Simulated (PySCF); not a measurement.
A species of formula C4H7FO3Si has this rotational fingerprint, computed with PBE0/pcSseg-1 in PySCF (dipole) on a GFN2-xTB geometry, gas phase:

* Rotational constants: A = 1954, B = 961.9, C = 754.6 MHz
* Dipole components: |μa| = 0.15 D, |μb| = 2.69 D, |μc| = 1.08 D
* Inertial defect: -114.27 u·Å²
* κ: -0.65

Problem. Which candidate fits, each taken in the one conformer that was computed?
A. `[O:1]=[CH:2][C@@H:3]1[O:4][C@H:5]([F:6])[O:7][CH2:8][SiH2:9]1` with O1–C2–C3–O4 178°, C2–C3–O4–C5 -79°, C3–O4–C5–F6 64°, O4–C5–O7–C8 70°, C5–O7–C8–Si9 -61°
B. `[CH3:1][C@@H:2]([F:3])[Si@H:4]([CH:5]=[O:6])[O:7][CH:8]=[O:9]` with C1–C2–Si4–C5 -66°, C2–Si4–C5–O6 67°, C2–Si4–O7–C8 176°, Si4–O7–C8–O9 3°
C. `[OH:1][CH2:2][C:3]1=[C:4]([O:5][SiH2:6][OH:7])[C@H:8]1[F:9]` with H–O1–C2–C3 -174°, O1–C2–C3–C4 20°, C3–C4–O5–Si6 12°, C4–O5–Si6–O7 -4°, O5–Si6–O7–H -20°
D. `[CH3:1][O:2][C@H:3]1[O:4][CH:5]=[C:6]([F:7])[SiH2:8][O:9]1` with C1–O2–C3–O4 65°, O2–C3–O4–C5 69°, C3–O4–C5–C6 14°, C5–C6–Si8–O9 7°, C6–Si8–O9–C3 -42°

Solution. B. It is C[C@@H](F)[Si@H](C=O)OC=O, an asymmetric top, point group C1. The candidates at the same level (rigid rotor, commonest isotopes):

```csv
SMILES,A (MHz),B (MHz),C (MHz),μa (D),μb (D),μc (D),Δ (u·Å²),point group,rotor
C[C@@H](F)[Si@H](C=O)OC=O,1954,961.9,754.6,0.15,2.69,1.08,-114.27,C1,asymmetric top
O=C[C@@H]1O[C@H](F)OC[SiH2]1,1929,1344,1017,1.06,1.54,0.70,-141.22,C1,asymmetric top
CO[C@H]1OC=C(F)[SiH2]O1,2163,1170,973.4,1.97,0.51,0.59,-146.51,C1,asymmetric top
OCC1=C(O[SiH2]O)[C@H]1F,1708,1046,691.4,0.05,3.59,0.78,-48.14,C1,asymmetric top
```

`O=C[C@@H]1O[C@H](F)OC[SiH2]1` has B 40 % too high; `OCC1=C(O[SiH2]O)[C@H]1F` has A 13 % too low; `CO[C@H]1OC=C(F)[SiH2]O1` has C 29 % too high. No structure here is proved a minimum.

Cost: 4 timed runs behind this (PBE0/pcSseg-1 NMR shielding; inputs of 16 atoms) took 34 to 62 s of wall time each, on one thread of various Arm Neoverse processors. The hosts were shared with other jobs, which can slow a run.
